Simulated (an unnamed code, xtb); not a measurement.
One start relaxed at several levels (xtb for GFN2-xTB, else the unnamed code in def2-TZVP; the unnamed code runs restricted): Se2Br2, start arrangement: cis-bent.

```xyz
4

Se    -0.3157    -1.5541    -0.1224
Se     0.4259     0.0180     1.5324
Br    -0.7968    -0.8041    -2.3598
Br     0.6866     2.3402     0.9498
```
Charge 0, spin multiplicity 1.

The start has about C2v symmetry, which a relaxation tends to keep; saddle points are then followed down their imaginary modes, and whether a run stops on one can hang on numerical noise. Bonds are judged by distance (1.2 times the sum of covalent radii, 1.32 for bridging hydrogen, 1.5 where pieces are held stiffly; atoms across a flat four-ring of two O, N, S or halogen bridges, and doubly bridged s-block atoms, are not joined).

```
level             first stationary point  lowering from it (kcal/mol)                                                                   final structure  point group  Br–Se bonds (Å)  Se–Se bonds (Å)  lowest mode (cm⁻¹)  rough cost (core-s, shared machine)
----------  ----------------------------  ---------------------------  --------------------------------------------------------------------------------  -----------  ---------------  ---------------  ------------------  -----------------------------------
GFN2-xTB    first-order saddle, 62i cm⁻¹                          9.6  network as at the start; a twisted (dihedral 90°) chain Br–Se–Se–Br Br[Se][Se]Br           C2            2.334            2.258                  40                                    -
PBE-D3(BJ)  first-order saddle, 91i cm⁻¹                         18.3  network as at the start; a twisted (dihedral 88°) chain Br–Se–Se–Br Br[Se][Se]Br           C2            2.395            2.240                  46                                  200
```
